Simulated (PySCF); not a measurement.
Isomers of C2H10Si2. Isolated molecules, 0 K electronic values unless said otherwise. One relaxed conformer stands for each flexible species; it need not be the lowest. Strings in code marks are SMILES.

The vertical ionisation energy (Delta-SCF) from two functionals at the same geometries (TPSSh-D3(BJ)/def2-TZVP), both in PySCF: PBE-D3(BJ)/def2-TZVP and TPSSh-D3(BJ)/def2-TZVP. Delta-SCF ions had no search for a lower state. 

```
species                                    PBE-D3(BJ)/def2-TZVP (eV)  TPSSh-D3(BJ)/def2-TZVP (eV)
-----------------------------------------  -------------------------  ---------------------------
`C[SiH2][SiH2]C` (C–Si–Si–C torsion 180°)                       9.40                         9.55
`C[SiH](C)[SiH3]`                                               9.45                         9.60
`[SiH3]C([SiH3])C`                                              9.90                        10.03
`CC[SiH2][SiH3]` (C–C–Si–Si torsion 60°)                        9.60                         9.77
`[SiH3]CC[SiH3]` (Si–C–C–Si torsion 180°)                       9.62                         9.74
```

Over these rows, drawn at random from the members with no instability flagged (it was tested for open shells, ions and some series alone), PBE minus TPSSh-D3(BJ): mean -0.14 eV, from -0.17 eV to -0.12 eV.
